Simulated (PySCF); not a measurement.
## Magnetic susceptibility: `CC(C)(C)[NH2]->[Al]([F])([F])[F]`, C₄H₁₁AlF₃N

Cartesian coordinates in Å; atom numbers follow the order of the lines, from 1:
```xyz
20

Al    1.082   -0.047   -2.321
N     0.987   -0.047   -0.309
C    -0.230    0.010    0.532
C     0.175   -0.008    2.009
C    -0.968    1.297    0.187
C    -1.084   -1.204    0.189
H     1.519   -0.888   -0.076
H     1.597    0.738   -0.075
H     0.722   -0.918    2.251
H    -0.708    0.032    2.639
H     0.801    0.849    2.250
H    -0.353    2.167    0.409
H    -1.211    1.307   -0.873
H    -1.890    1.372    0.758
H    -1.322   -1.195   -0.872
H    -0.555   -2.127    0.417
H    -2.011   -1.190    0.756
F     2.738   -0.126   -2.330
F     0.423    1.398   -2.768
F     0.289   -1.421   -2.773
```

Theory: GIAO B3LYP/def2-SVP magnetisability, rotational g tensor and spin-rotation constants, non-relativistic, gas phase in PySCF. Geometry: GFN2-xTB.

**Question.** How diamagnetic is it, and how anisotropic?

**Answer.** Isotropic -1588 × 10⁻³⁰ J/T², or -95.7 × 10⁻⁶ cm³/mol; principal values -1604, -1593, -1568 × 10⁻³⁰ J/T², anisotropy 32 × 10⁻³⁰ J/T² (root of half the summed squared differences of the principal values). The susceptibility is in cgs units.

**Question.** Split it along the inertial axes a, b, c into diamagnetic and paramagnetic parts about the centre of mass, with the quadrupole moment.

**Answer.** 
| axis | χ (10⁻⁶ cm³/mol) | diamagnetic (10⁻⁶ cm³/mol) | paramagnetic (10⁻⁶ cm³/mol) | summed x² of all electrons (Å²) | quadrupole Θ (D Å) |
| --- | --- | --- | --- | --- | --- |
| a | -96.6 | -717.7 | 621.2 | 281.4 | +0.94 |
| b | -94.4 | -1545.7 | 1451.3 | 86.2 | -2.33 |
| c | -96.0 | -1559.8 | 1463.8 | 82.9 | +1.39 |

Anisotropies 2χaa − χbb − χcc = -2.8 and 2χbb − χaa − χcc = +3.7 × 10⁻⁶ cm³/mol. Θ is traceless in Buckingham's convention.

**Question.** And the rotational g tensor?

**Answer.** 
| axis | rotational constant (GHz) | g | nuclear part | electronic part |
| --- | --- | --- | --- | --- |
| a | 1.9576 | -0.0110 | 0.5603 | -0.5713 |
| b | 0.8173 | -0.0047 | 0.5526 | -0.5572 |
| c | 0.8097 | -0.0049 | 0.5520 | -0.5568 |

Asymmetric top; isotopes 27Al, 12C, 19F, 1H, 14N; no vibrational averaging.

Cost: the PySCF run behind this (20 atoms in its input) took 45 s of wall time on one thread of Arm Neoverse V1, with a peak memory of 0.84 GiB. The host was shared with other jobs, which can slow a run.
